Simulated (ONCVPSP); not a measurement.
**Transferability test, ONCV potential for Cf**

| Quantity | Value |
| --- | --- |
| Element | californium |
| Generator | ONCVPSP 4.0.1 |
| Type | optimised norm-conserving Vanderbilt (ONCV) |
| Functional | PBE |
| Relativity | fully relativistic |
| Frozen core | [Xe] 4f14 5d10 |
| Valence charge | 20 |
| Reference configuration | 5f10 6s2 6p6 7s1 (charge +1) |
| Partial waves | 6s+7s: rc 2.50 bohr, ncon 4, nbas 8, qcut 6.3 1/bohr, 3 projectors, debl 2.5 Ha; 6p: rc 2.70 bohr, ncon 4, nbas 7, qcut 4.5 1/bohr, 3 projectors, debl 2.9 Ha; d scattering state at 0.07 Ha: rc 2.60 bohr, ncon 4, nbas 8, qcut 3.2 1/bohr, 1 projector; 5f: rc 1.70 bohr, ncon 4, nbas 9, qcut 11.8 1/bohr, 2 projectors, debl 3.9 Ha |
| Local potential | polynomial inside 1.45 bohr (lpopt 5, dvloc0 0 Ha) |
| Core correction | Teter function, fcfact 2.75, rcfact 1.65 |

Open shells are filled in proportion to 2j + 1.

In the d channel the program set the typed energies aside and used 0.050 Ha (j = l + 1/2; the other j can differ).

Energies are relative to the spin-unpolarised reference configuration 5f10 6s2 6p6 7s1; without spin polarisation the order of configurations can differ from experiment.

```json
{"valence configuration": "5f10 6s2 6p6 7s2", "charge": "0", "ΔE all-electron (eV)": "-6.617", "error AE − PS (meV)": "-0.8"}
{"valence configuration": "5f10 6s2 6p6 7s0", "charge": "+2", "ΔE all-electron (eV)": "12.343", "error AE − PS (meV)": "-0.6"}
```

(1) What are ΔE and the potential's error for 5f9 6s2 6p6 7s0?

(2) What are ΔE and the potential's error for 5f8 6s2 6p6 7s0?

Levels in the configuration 5f8 6s2 6p6 7s0:

```
   level  all-electron (eV)  pseudo (eV)
5f j=7/2            -47.744      -47.508
5f j=5/2            -49.595      -49.341
6s j=1/2            -99.620     -100.053
6p j=3/2            -61.834      -62.102
6p j=1/2            -76.701      -76.871
```

Note: no bound ghost flagged; GHOST(+) flagged for s at 95.6 eV, p3/2 at 186.2 eV.

Results:

(1) ΔE = 37.531 eV all-electron; the error (AE − PS) is +34 meV.

(2) ΔE = 77.955 eV all-electron; the error (AE − PS) is +194 meV.

The ONCVPSP run behind this took 9.8 s of wall time on one thread (processor not recorded).
